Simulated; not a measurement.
Reactions of ClH3OSiZn (`[SiH3][O][Zn][Cl]`).

Gas-phase electronic energies from the program, PBE0-D4/def2-TZVP geometries. CCSD(T)/CBS is the MP2 limit (def2-TZVPP, def2-QZVPP) plus CCSD(T) − MP2 in def2-TZVPP, frozen cores. This one scheme is used for every species. DFT in def2-TZVPP. B3LYP here is the variant with VWN-RPA as its local correlation; programs differ in this. For V outer-core shells are correlated without core-valence functions, which leaves a few kJ/mol of doubt a bond. Scalar relativity is left out up to krypton. One conformer a species, not always the lowest.

| reaction | B3LYP-D4 (kJ/mol) |
| --- | --- |
| `[SiH3][O][Zn][Cl]` + `[SiH3]OCCCl` → `[SiH3][O][Zn][O][SiH3]` + `ClCCCl` | 52 |
| `[SiH3][O][Zn][Cl]` + `[NH2][V](=[O])([OH])[OH]` → `[NH2][Zn][O][SiH3]` + `[O]=[V]([OH])([OH])[Cl]` | 21 |
| `[SiH3][O][Zn][Cl]` + `BC[SiH](O)F` → `[OH][Zn][O][SiH3]` + `BC[SiH](F)Cl` | 100 |
| `[SiH3][O][Zn][Cl]` + `CCOC=O` → `O=COC[SiH3]` + `C[O][Zn][Cl]` | 194 |
| `[SiH3][O][Zn][Cl]` + `C=[CH][Al]([F])[F]` → `[F][Al]([F])[Zn][O][SiH3]` + `C=CCl` | 124 |
| `[SiH3][O][Zn][Cl]` + HCl → `[Cl][Zn][Cl]` + silanol | -71 |
| `[SiH3][O][Zn][Cl]` + `SBCl` → `[Cl][Zn][Cl]` + `[SiH3]OBS` | -111 |
| `[SiH3][O][Zn][Cl]` + `CCOB(C)F` → `CC[O][Zn][Cl]` + `CB(F)O[SiH3]` | 30 |
| `[SiH3][O][Zn][Cl]` + `CCC(O)O` → `OC(O)C[SiH3]` + `C[O][Zn][Cl]` | 171 |
| `[SiH3][O][Zn][Cl]` + H₂S → `[SH][Zn][Cl]` + silanol | -39 |

Task: Give the CCSD(T)/CBS values in the same order. (Best estimate.)

Result: the program gave: 49, 28, 102, 207, 140, -72, -107, 34, 182, -37 kJ/mol.

Largest T1 diagnostic: 0.033, for `[NH2][V](=[O])([OH])[OH]`, so its coupled-cluster energy is less sure.

Wall-clock times of runs on species here (2 to 14 atoms): PBE0-D4/def2-TZVPP single point (28 runs), 0.2 to 5.5 s each on 2 to 4 threads, plus one NVIDIA H100 GPU for 3 of the runs; PBE0-D4/def2-TZVP vibrational analysis (22 runs), 1.5 s to 3.5 min each on 2 to 4 threads, plus one NVIDIA H100 GPU for 2 of the runs. They ran on various AMD EPYC, Arm Neoverse and Intel Xeon processors (where recorded). Some hosts and some GPUs were shared, and the program was a development build.
